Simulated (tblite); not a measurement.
Species: C7H7BCl2.
Bonds: C1–C2 (double), C2–B3, B3–C4, C4–C5 (double), C5–C6, C6–Cl7, C6–Cl8, C5–C9, C9–C10 (double), C2–C9. Hydrogens: H11, H12 on C1; H13 on B3; H14 on C4; H15 on C6; H16, H17 on C10.

Computed with GFN2-xTB (tblite), gas phase: L-BFGS steps from a force-field or distance-geometry start until the largest atomic force falls under 0.01 eV/Å.

Step 0: E = -783.8271 eV
```
atom  x, y, z in Å  |  force x, y, z in eV/Å
C1      2.6695   -0.1742   -0.4702   -0.900  -0.157   0.135
C2      1.4064    0.2605   -0.2970    0.715   0.121  -0.014
B3      0.9441    1.7229   -0.3555   -0.475   0.848  -0.085
C4     -0.5907    1.6520   -0.0800    0.824   0.321  -0.079
C5     -0.9496    0.3730    0.1384    0.032  -0.290  -0.116
C6     -2.3752   -0.0248    0.4310    0.441   0.694  -0.011
Cl7    -2.4801   -0.8019    2.0280   -0.052  -0.069   0.106
Cl8    -2.9968   -1.1086   -0.8228   -0.095  -0.118  -0.123
C9      0.2184   -0.5419    0.0184   -0.682  -0.457   0.142
C10     0.1748   -1.8682    0.1712    0.072   0.170  -0.010
H11     2.9121   -1.2213   -0.4043    0.240  -0.039  -0.027
H12     3.4497    0.5296   -0.6883    0.111  -0.070  -0.017
H13     1.5746    2.6924   -0.5705   -0.105  -0.246   0.057
H14    -1.2617    2.4884   -0.0418   -0.335   0.005   0.039
H15    -3.0296    0.8810    0.4588    0.371  -0.608  -0.026
H16     1.0690   -2.4667    0.0808   -0.150   0.015  -0.002
H17    -0.7419   -2.3799    0.3941   -0.011  -0.121   0.032
```

Step 1: E = -783.8676 eV
```
atom  x, y, z in Å  |  force x, y, z in eV/Å
C1      2.6566   -0.1765   -0.4683    0.384  -0.226  -0.074
C2      1.4166    0.2622   -0.2972   -0.756   0.407   0.194
B3      0.9373    1.7350   -0.3567   -0.115   0.289  -0.070
C4     -0.5789    1.6565   -0.0812    0.151   0.031   0.048
C5     -0.9492    0.3688    0.1367    0.248   0.253  -0.176
C6     -2.3689   -0.0149    0.4308    0.393   0.189  -0.011
Cl7    -2.4809   -0.8029    2.0295   -0.029  -0.015   0.028
Cl8    -2.9981   -1.1103   -0.8246   -0.042  -0.030  -0.040
C9      0.2086   -0.5485    0.0204   -0.111   0.290  -0.040
C10     0.1759   -1.8657    0.1710   -0.127  -0.353   0.079
H11     2.9155   -1.2219   -0.4047    0.160  -0.009  -0.019
H12     3.4513    0.5286   -0.6885   -0.134  -0.277   0.049
H13     1.5730    2.6889   -0.5697   -0.005  -0.024   0.011
H14    -1.2664    2.4885   -0.0413   -0.170  -0.144   0.031
H15    -3.0243    0.8723    0.4584    0.195  -0.296  -0.020
H16     1.0669   -2.4665    0.0807   -0.096   0.015  -0.008
H17    -0.7421   -2.3816    0.3945    0.054  -0.100   0.015
```

Step 2: E = -783.8859 eV
```
atom  x, y, z in Å  |  force x, y, z in eV/Å
C1      2.6573   -0.1807   -0.4686   -0.217   0.103   0.012
C2      1.4095    0.2689   -0.2944   -0.131   0.070   0.085
B3      0.9330    1.7440   -0.3582    0.059   0.040  -0.050
C4     -0.5721    1.6588   -0.0809   -0.220   0.174   0.066
C5     -0.9454    0.3709    0.1335    0.158   0.266  -0.113
C6     -2.3607   -0.0083    0.4306    0.332  -0.154  -0.020
Cl7    -2.4816   -0.8035    2.0305    0.005   0.026  -0.039
Cl8    -2.9993   -1.1114   -0.8258    0.016   0.037   0.026
C9      0.2032   -0.5467    0.0206    0.084   0.007  -0.035
C10     0.1744   -1.8700    0.1721   -0.129   0.071   0.026
H11     2.9192   -1.2222   -0.4051    0.125  -0.088  -0.009
H12     3.4500    0.5241   -0.6879   -0.097  -0.233   0.037
H13     1.5724    2.6871   -0.5692    0.074   0.128  -0.024
H14    -1.2708    2.4864   -0.0406   -0.081  -0.208   0.029
H15    -3.0194    0.8645    0.4580    0.070  -0.065  -0.014
H16     1.0646   -2.4662    0.0806   -0.018  -0.029  -0.010
H17    -0.7414   -2.3837    0.3949   -0.030  -0.146   0.032
```

Question: Estimate the geometry and energy of step 3. (The exact step hangs on the optimiser's Hessian estimate; all steps are aligned on step 2, rigid shifts and turns removed.)

Answer: E = -783.8965 eV, largest force 0.256 eV/Å
```
atom  x, y, z in Å  |  force x, y, z in eV/Å
C1      2.6524   -0.1808   -0.4683   -0.213   0.003   0.036
C2      1.4053    0.2730   -0.2918    0.009  -0.037   0.036
B3      0.9316    1.7495   -0.3598    0.059  -0.045  -0.016
C4     -0.5721    1.6633   -0.0797   -0.125   0.166   0.017
C5     -0.9410    0.3761    0.1300    0.072   0.078  -0.036
C6     -2.3508   -0.0073    0.4302    0.153  -0.204  -0.022
Cl7    -2.4819   -0.8034    2.0304    0.044   0.034  -0.064
Cl8    -2.9996   -1.1114   -0.8261    0.061   0.055   0.049
C9      0.2015   -0.5466    0.0203    0.117   0.049  -0.033
C10     0.1716   -1.8702    0.1731   -0.062   0.090   0.006
H11     2.9233   -1.2240   -0.4055    0.033   0.017  -0.007
H12     3.4479    0.5181   -0.6870   -0.063  -0.158   0.023
H13     1.5733    2.6884   -0.5694    0.104   0.179  -0.040
H14    -1.2745    2.4818   -0.0397   -0.153  -0.081   0.036
H15    -3.0156    0.8594    0.4575    0.065  -0.014  -0.013
H16     1.0632   -2.4666    0.0804   -0.045   0.000  -0.003
H17    -0.7416   -2.3874    0.3957   -0.054  -0.132   0.031
```

The energy changes by -0.0105 eV. The first-order estimate −F·Δx gives -0.0141 eV and the mean of the old and new forces, exact on a quadratic surface, -0.0105 eV. The step makes an angle of 34° with the force vector and moves no atom by more than 0.010 Å.

What follows is the cost of the whole relaxation. Time: 0.46 s of wall time. Hardware: one thread, Arm Neoverse N1 (aarch64), on a shared host.
